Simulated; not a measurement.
A set of 12 reactions (ligand exchange), with CCSD(T)/CBS values in kJ/mol:

```json
{"reaction": "`[CH3][Ge][O][SiH3]` + `OC(O)=[Se]` → `OC(=[Se])O[SiH3]` + `[CH3][Ge][OH]`", "ΔE": "13.4"}
{"reaction": "`FC1([SiH3])BO1` + `N[SiH3]` → `[SiH3]N[SiH3]` + `FC1BO1`", "ΔE": "-68.7"}
{"reaction": "`C[SiH2][CH2][GeH3]` + `OB(O)O` → `C[SiH2]OB(O)O` + `[CH3][GeH3]`", "ΔE": "-92.9"}
{"reaction": "`[NH2][AlH][GaH2]` + HBr → `[GaH2][Br]` + `[NH2][AlH2]`", "ΔE": "-120.0"}
{"reaction": "`C=C[CH2][GeH3]` + CH₃OH → `C[O][GeH3]` + `C=CC`", "ΔE": "-33.0"}
{"reaction": "`C=[C]([SiH3])[GeH3]` + `NB(O)O` → `NB(O)O[SiH3]` + `C=[CH][GeH3]`", "ΔE": "-84.7"}
{"reaction": "`N[SiH](N)O[SiH3]` + `N=CO` → `O/C=N/[SiH3]` + `N[SiH](N)O`", "ΔE": "58.1"}
{"reaction": "`C[SiH](Cl)N[SiH2]Cl` + `O[SiH2]O` → `O[SiH2]O[SiH2]Cl` + `C[SiH](N)Cl`", "ΔE": "-50.7"}
{"reaction": "`C=NB(C)[SiH3]` + `CN[SiH3]` → `CN([SiH3])[SiH3]` + `C=NBC`", "ΔE": "-62.3"}
{"reaction": "`C[SiH](F)S[SiH](O)O` + `N[SiH2]F` → `C[SiH](F)N[SiH2]F` + `O[SiH](O)S`", "ΔE": "5.6"}
{"reaction": "`[NH2][GeH2][SiH](N)O` + `N[SiH](N)F` → `N[Si@H](O)N[Si@@H](N)F` + `[NH2][GeH3]`", "ΔE": "-80.4"}
{"reaction": "`FC1([SiH3])BO1` + `BNC=C` → `BN([SiH3])C=C` + `FC1BO1`", "ΔE": "-46.5"}
```

Program: an electronic-structure code. Geometries: PBE0-D4/def2-TZVP. ΔE: electronic, gas phase. CCSD(T)/CBS is the MP2 limit (def2-TZVPP, def2-QZVPP) plus CCSD(T) − MP2 in def2-TZVPP, frozen cores. This one scheme is used for every species. DFT in def2-TZVPP. B3LYP here is the variant with VWN-RPA as its local correlation; programs differ in this. For Br, Ga, Ge, Se outer-core shells are correlated without core-valence functions, which leaves a few kJ/mol of doubt a bond. Scalar relativity is left out up to krypton. One conformer a species, not always the lowest.

(1) Give the mean, mean absolute and largest difference (level minus CCSD(T)/CBS, kJ/mol) for: PBE-D4, r2SCAN-D4, PBE0-D4, B3LYP-D4, B2PLYP, PBE, B3LYP, MP2/def2-TZVPP, SCS-MP2/def2-TZVPP, CCSD/def2-TZVPP, HF/def2-QZVPP, SCS-MP2/def2-QZVPP, HF/CBS(def2), CCSD/CBS(def2). (Estimate.)

The largest T1 diagnostic in the set is 0.016, for `OC(=[Se])O[SiH3]` (customary mark 0.02).

CCSD(T)/CBS is a level of theory with its own doubt, and the functionals carry their triple-zeta basis error, so these figures describe this set and don't rank the functionals.

Results:

(1) Computed: 
```csv
level,mean,mean absolute,largest
PBE-D4,8.2,10.2,19.7
r2SCAN-D4,1.4,3.9,9.1
PBE0-D4,4.9,5.9,12.9
B3LYP-D4,0.1,2.8,-6.5
B2PLYP,-2.1,3.9,-9.0
PBE,7.9,10.1,22.1
B3LYP,-0.4,6.4,12.9
MP2/def2-TZVPP,-2.7,3.6,-9.5
SCS-MP2/def2-TZVPP,-4.2,4.9,-8.9
CCSD/def2-TZVPP,-2.1,3.2,-6.8
HF/def2-QZVPP,-11.5,15.9,-25.1
SCS-MP2/def2-QZVPP,-4.0,4.6,-9.3
HF/CBS(def2),-11.6,16.1,-25.3
CCSD/CBS(def2),-1.2,2.1,-3.7
```

Wall times of runs on species here (2 to 15 atoms): PBE-D4/def2-TZVPP single point (46 runs), 0.55 to 10 s each on 2 to 4 threads, plus one NVIDIA H100 GPU for 9 of the runs; B3LYP-D4/def2-TZVPP single point (46 runs), 0.55 to 10 s each on 2 to 4 threads, plus one NVIDIA H100 GPU for 9 of the runs; CCSD(T)/def2-QZVPP single point (9 runs), 6.5 s to 9.2 min each on 2 to 4 threads, plus one NVIDIA H100 GPU for 4 of the runs; PBE0-D4/def2-TZVP vibrational analysis (35 runs), 3.5 s to 7.9 min each on 2 to 4 threads, plus one NVIDIA H100 GPU for 3 of the runs. They ran on various AMD EPYC, Arm Neoverse and Intel Xeon processors (where recorded). Some hosts and some GPUs were shared, and the program was a development build.
